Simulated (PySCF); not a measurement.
# A series of derivatives of 3,3-dimethyl-1-butene

Parent skeleton `[CH2:1]=[CH:2][C:3]([CH3:4])([CH3:5])[CH3:6]`; one hydrogen on atom 2 is replaced by X. Hydrogens on one atom are averaged.

PySCF 2.14 calculation with geometry from GFN2-xTB and GIAO PBE0/pcSseg-1 shieldings; equivalent nuclei averaged, one computed conformer, gas phase, non-relativistic Hamiltonian.

Referencing at the same level of theory: TMS for 13C and 1H.

Parent (X = H): C1 114.9, C2 158.9, C3 36.6, C4/C5/C6 30.5, H(C1) 5.21, H(C4)/H(C5)/H(C6) 1.06 ppm. Effects are Δδ = δ(X) − δ(H), positive for deshielding.

(1) Give Δδ (ppm) for X = CHF2, COCH3, CH2OH, CH=NMe, propynyl, OCF3, CH2CN, SCH3, CF=CF2.

(2) Which position responds most, and to which substituents?

Answers

(1) 
| X | SMILES | C1 | C2 | C3 | C4/C5/C6 | H(C1) | H(C4)/H(C5)/H(C6) |
| --- | --- | --- | --- | --- | --- | --- | --- |
| CHF2 | C=C(C(F)F)C(C)(C)C | +5.2 | +3.5 | -0.3 | -0.2 | +0.68 | +0.09 |
| COCH3 | C=C(C(C)=O)C(C)(C)C | +2.0 | +12.9 | +2.5 | -0.2 | +0.17 | +0.15 |
| CH2OH | C=C(CO)C(C)(C)C | -4.3 | +11.4 | +0.3 | +0.2 | +0.27 | +0.04 |
| CH=NMe | C=C(/C=N\C)C(C)(C)C | +3.6 | +0.6 | +0.8 | +0.1 | +0.00 | +0.11 |
| propynyl | C=C(C#CC)C(C)(C)C | +9.4 | -8.9 | +2.2 | +0.2 | +0.34 | +0.10 |
| OCF3 | C=C(OC(F)(F)F)C(C)(C)C | -18.9 | +13.8 | +2.3 | -1.2 | -0.24 | +0.17 |
| CH2CN | C=C(CC#N)C(C)(C)C | +5.9 | +0.4 | +2.4 | +0.3 | +0.19 | +0.16 |
| SCH3 | C=C(SC)C(C)(C)C | -12.9 | +11.2 | +2.6 | +2.0 | -0.44 | +0.20 |
| CF=CF2 | C=C(C(F)=C(F)F)C(C)(C)C | +8.8 | -3.5 | +1.4 | +0.9 | +0.47 | +0.23 |

(2) C1: from -18.9 ppm with OCF3 to +9.4 ppm with propynyl.

Run times: 10 timed runs behind this (PBE0/pcSseg-1 NMR shielding; inputs of 18 to 24 atoms) took 19 s to 1.8 min of wall time each (median 50 s), on one thread of Arm Neoverse N1 or Arm Neoverse V1 (where recorded). Some hosts were shared with other jobs.
